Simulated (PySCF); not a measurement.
PySCF was given this input:
```python
from pyscf import gto, scf

mol = gto.Mole()
mol.atom = '''
    F    -1.09933277   -0.18974845    0.05097832
    B    -0.01799801    0.56075196   -0.01779468
    F     1.10933166   -0.12178042   -0.04109239
'''
mol.basis = '6-31g*'
mol.spin = 1
mol.verbose = 4
mol.build()

mf = scf.UHF(mol)
mf.kernel()
```

Question: What nuclear repulsion energy does PySCF with HF/6-31G* give?

Answer: 55.5145 Eh

Question: Predict the dipole moment from HF/6-31G*.

Answer: 1.05 D

The nuclear repulsion energy follows from the geometry and nuclear charges alone. The dipole moment belongs to the state on which the SCF converged, which isn't shown to be the lowest.
